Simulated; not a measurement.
N2+, configuration [He] 2s2 2p1. Calculated with a radial shooting solver on a logarithmic mesh with Libxc functionals: scalar-relativistic Kohn-Sham, SCAN, spin-polarised, spherical densities, finite nucleus; open shells are filled with parallel spins first; meta-GGA in the generalised Kohn-Sham scheme; Fermi nuclear charge, rms radius 2.5582 fm.

Normalised radial functions P(r) = r R(r), r in bohr:

```
   r/bohr * 1s up, o 2s down (the largest magnitude, 1.88, reaches the edge; | marks zero, & curves that meet)
  0.01081                             |o   *
  0.01321                             | o   *
  0.01613                             | o    *
  0.01986                             | o      *
  0.02426                             |  o      *
  0.02963                             |  o        *
  0.03618                             |   o         *
  0.04455                             |   o            *
  0.05441                             |    o             *
  0.06646                             |    o               *
  0.08183                             |     o                *
  0.09995                             |     o                  *
   0.1221                             |     o                    *
   0.1503                             |     o                    *
   0.1836                             |    o                    *
   0.2242                             |   o                    *
   0.2739                             | o                   *
   0.3372                            o|                 *
   0.4118                         o   |            *
    0.503                      o      |        *
   0.6193                   o         |    *
   0.7564                o            |  *
   0.9239               o             |*
    1.138                o            *
    1.389                  o          *
    1.697                    o        *
    2.073                       o     *
    2.552                          o  *
    3.117                            o*
    3.807                             &
```

1s up: eigenvalue -429.01 eV, 0 radial nodes, <r> = 0.229 bohr, 90 % of the charge inside 0.410 bohr. 2s down: eigenvalue -48.158 eV, 1 radial node at r = 0.316 bohr, <r> = 1.19 bohr, 90 % of the charge inside 1.85 bohr.

Cost: the calculation behind this needed 0.5 s on one thread (processor not recorded).
